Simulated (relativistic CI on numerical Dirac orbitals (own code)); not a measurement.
# Fr XVI: q coefficients and field-shift factors

Method of calculation: Dirac-Coulomb-Breit CI, orbitals from a KLI potential per configuration, derivatives by finite differences, unscaled Slater integrals, QED left out (own radial code, finite nucleus).

Configuration list (outside the closed core [Kr] 4d10 4f14): 5s2 5p6 5d4, 5s2 5p6 5d3 5f, 5s2 5p5 5d5, 5s2 5p6 5d3 6s, 5s2 5p6 5d2 6s2, 5s 5p6 5d5, 5s2 5p6 5d3 6d, 5s2 5p6 5d2 6p2. Levels of other configurations are missing.

With x = (α/α₀)² − 1 an excitation energy changes as ω = ω₀ + qx; K = 2q/ω₀ is the relative enhancement. Terms are leading LS components, so labels can repeat. The field-shift factor is F = δν/δ⟨r²⟩ for the transition from the lowest level.

Lowest level 5s2 5p6 5d4 3P_0.

| Level | ω₀ (cm⁻¹) | q (cm⁻¹) | F (GHz/fm²) |
| --- | --- | --- | --- |
| 5s2 5p6 5d4 5D_1 | 35532.5 | 48640 | 4.28 |
| 5s2 5p6 5d4 5D_2 | 53593.2 | 60640 | 5.29 |
| 5s2 5p6 5d4 3F_4 | 57413.2 | 49090 | 4.6 |
| 5s2 5p6 5d4 5D_3 | 61029.7 | 58760 | 5.12 |
| 5s2 5p6 5d4 5D_0 | 87302.4 | 93600 | 7.96 |
| 5s2 5p6 5d4 5D_4 | 92358.3 | 96750 | 8.96 |
| 5s2 5p6 5d4 3F_2 | 94343.9 | 83740 | 8.52 |
| 5s2 5p6 5d4 3G_3 | 95889.4 | 91650 | 8.25 |
| 5s2 5p6 5d4 3H_5 | 104079.7 | 94680 | 9.2 |
| 5s2 5p6 5d4 3P_1 | 106898.6 | 97750 | 9.47 |
| 5s2 5p6 5d4 3H_6 | 110063.3 | 95490 | 9.68 |
| 5s2 5p6 5d4 3G_4 | 116174.8 | 97100 | 8.57 |
| 5s2 5p6 5d4 3F_3 | 116944.2 | 92650 | 8.13 |
| 5s2 5p6 5d4 3D_2 | 117577.3 | 96940 | 9.13 |
| 5s2 5p6 5d4 3F_2 | 137115.6 | 99300 | 11.2 |
| 5s2 5p6 5d4 3F_4 | 137642.4 | 124600 | 11.7 |
| 5s2 5p6 5d4 3F_3 | 148145.7 | 140400 | 12.9 |
| 5s2 5p6 5d4 3F_4 | 154160.8 | 115600 | 11.3 |
| 5s2 5p6 5d4 3D_1 | 155882.1 | 140300 | 12.3 |
| 5s2 5p6 5d4 3G_5 | 157166.5 | 144700 | 13.6 |
| 5s2 5p6 5d4 3P_2 | 159542.8 | 108700 | 11.3 |
| 5s2 5p6 5d4 1I_6 | 160246.5 | 143400 | 14.2 |
| 5s2 5p6 5d4 3P_0 | 167758.9 | 132300 | 12.5 |

At this charge energies of transitions that change n are usually good to better than 1 %, and those within a shell (Δn = 0) to a few per cent. Terms inside the open d or f shell come out 10 to 20 % too wide with unscaled integrals. Levels and lines within the n = 5 or 6 shells can be off by up to 10 % or somewhat more, and those that change n by about 2 %, since core polarisation is missing.

Q: Which transition from the lowest level has the largest |K|?

A: 5s2 5p6 5d4 5D_1 at 35532.5 cm⁻¹, K = 2.74.
